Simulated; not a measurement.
Reactions of CH$_{6}$BNSi (`N=CB[SiH3]`).

Computed with an electronic-structure code on PBE0-D4/def2-TZVP structures; ΔE is electronic, products minus reactants. CCSD(T)/CBS is the MP2 limit (def2-TZVPP, def2-QZVPP) plus CCSD(T) − MP2 in def2-TZVPP, frozen cores. This one scheme is used for every species. Functionals use def2-TZVPP. B3LYP here is the variant with VWN-RPA as its local correlation; programs differ in this. For Ga outer-core shells are correlated without core-valence functions, which leaves a few kJ/mol of doubt a bond. Scalar relativity is left out up to krypton. Each species was taken in one conformer, which may not be the lowest.

```csv
reaction,HF/CBS(def2) (kcal/mol),B3LYP-D4 (kcal/mol)
`N=CB[SiH3]` + `C[SiH](F)N[SiH3]` → `[SiH3]BN[SiH3]` + `C[SiH](F)C=N`,-8.2,-12.6
`N=CB[SiH3]` + `CNC` → `CN(C)B[SiH3]` + `C=N`,-34.4,-39.3
`N=CB[SiH3]` + CH₃OH → `COB[SiH3]` + `C=N`,-36.2,-36.4
`N=CB[SiH3]` + `COBO` → `N=CBO` + `COB[SiH3]`,-3.2,-6.4
`N=CB[SiH3]` + `CC(N)BF` → `CB[SiH3]` + `N=CC(N)BF`,-6.5,-7.6
`N=CB[SiH3]` + `C[SiH2][GaH2]` → `[SiH3][BH][GaH2]` + `C[SiH2]C=N`,6.4,6.1
```

(1) Give the CCSD(T)/CBS values in the same order. (Estimate.)

Largest T1 diagnostic: 0.015, for `[SiH3][BH][GaH2]`.

## Answers

(1) Computed: -11.9, -39.8, -35.8, -6.9, -7.0, 4.7 kcal/mol.

Wall times of runs on species here (5 to 15 atoms): PBE0-D4/def2-TZVPP single point (17 runs), 0.8 to 5.5 s each; CCSD(T)/def2-TZVPP single point (17 runs), 2.5 s to 7.7 min each. They ran on 2 to 4 threads of various AMD EPYC, Arm Neoverse and Intel Xeon processors (where recorded). Some hosts were shared with other jobs. The program was a development build.
